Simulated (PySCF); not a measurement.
**A parent and its derivatives**

Theory: PySCF, TDDFT CAM-B3LYP/def2-SVPD, vertical, gas phase, core orbitals frozen in the response. Geometries: GFN2-xTB; one conformer of each isolated species. Triplets are in the Tamm–Dancoff approximation.

Parent: `C=C[C@H](OCF)C(F)F`, with lowest singlet excitation energy 7.46 eV, lowest triplet energy 4.47 eV, HOMO energy -9.44 eV, mean static polarisability 67.9 au, LUMO energy 0.84 eV, HOMO–LUMO gap 10.28 eV. Its spectrum: 7.46 eV (f 0.311); 7.74 eV (f 0.012); 7.97 eV (f 0.122); 8.13 eV (f 0.016); 8.64 eV (f 0.007).

Shifts from the parent:

```
                        change                      SMILES  Δ S1 (eV)  Δ T1 (eV)  Δ HOMO (eV)  Δ α (au)  Δ LUMO (eV)  Δ gap (eV)
terminal F group replaced by H             C=C[C@H](CF)OCF      -0.02      +0.02        +0.08      -0.1        +0.11       +0.03
 ring closed by a new C-C bond  FC(F)[C@@H]1C=C[C@@H](F)O1      -0.24      -0.02        -0.38      -5.9        -0.47       -0.09
terminal F group replaced by H           C=C[C@H](OC)C(F)F      -0.10      +0.06        +0.27      -0.4        +0.29       +0.02
          C-C bond made double             C=CC(OCF)=C(F)F      -1.61      -1.18        +1.32      +2.8        -0.70       -2.02
```

Task: Predict the same shifts for this change: ring closed by a new C-C bond (`C=C1[C@@H](F)O[C@@H]1C(F)F`).

Result: Δ lowest singlet excitation energy -0.45 eV, Δ lowest triplet energy -0.14 eV, Δ HOMO energy -0.41 eV, Δ mean static polarisability -4.4 au, Δ LUMO energy -0.67 eV, Δ HOMO–LUMO gap -0.26 eV. Spectrum: 177 nm (f 0.057); 170 nm (f 0.174); 161 nm (f 0.176); 155 nm (f 0.022); 152 nm (f 0.002). S1 falls most with C-C bond made double (-1.61 eV); all changes lower it. S1 is simply the lowest singlet of each species and needn't be the same kind of state throughout. Over these 5 changes the shifts of S1 and of the HOMO–LUMO gap correlate with r = 0.99.

Lowest levels of each derivative:
- `C=C[C@H](CF)OCF`: 7.44 eV (f 0.297); 7.82 eV (f 0.031); 7.95 eV (f 0.122)
- `FC(F)[C@@H]1C=C[C@@H](F)O1`: 7.22 eV (f 0.213); 7.58 eV (f 0.103); 7.97 eV (f 0.002)
- `C=C1[C@@H](F)O[C@@H]1C(F)F`: 7.01 eV (f 0.057); 7.29 eV (f 0.174); 7.68 eV (f 0.176)
- `C=C[C@H](OC)C(F)F`: 7.36 eV (f 0.151); 7.66 eV (f 0.019); 7.72 eV (f 0.240)
- `C=CC(OCF)=C(F)F`: 5.86 eV (f 0.510); 6.29 eV (f 0.004); 6.96 eV (f 0.004)

Cost: 6 timed runs behind this (TDDFT CAM-B3LYP/def2-SVPD; inputs of 14 to 16 atoms) took 64 s to 2.2 min of wall time each (median 1.8 min), on one thread of Arm Neoverse N1 or Arm Neoverse V2. The hosts were shared with other jobs.
